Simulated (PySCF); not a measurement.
Input for PySCF:
```python
from pyscf import gto, scf

mol = gto.M(
    atom='''
O     0.35340302    1.40601937   -0.68702545
P    -0.14892471    0.22206164   -0.05069727
O    -0.43612894    0.14285940    1.46560672
O    -1.14891758   -0.74359101   -0.70983484
O     1.29229882   -0.97642049   -0.05329354
H    -0.39084752    0.98346028    1.92529065
H    -1.32370569   -0.58065029   -1.63908503
H     2.17992160   -0.58838213   -0.15370842
H     1.28325968   -1.77629082    0.50433873
''',
    basis='def2-sv(p)',
    charge=1,
    verbose=4,
)

mf = scf.RHF(mol)
mf = mf.density_fit(auxbasis='def2-universal-jkfit')
mf.kernel()
mf.analyze()
```

What total energy does DF-HF/def2-SV(P) run with PySCF give?

-641.926683 Ha

Estimate the number of basis functions that DF-HF/def2-SV(P) returns for this input.

82

Predict the nuclear repulsion energy from DF-HF/def2-SV(P).

288.5791 Eh

Estimate the HOMO energy that DF-HF/def2-SV(P) returns for this input.

-19.29 eV

Predict the HOMO-LUMO gap from DF-HF/def2-SV(P).

17.26 eV
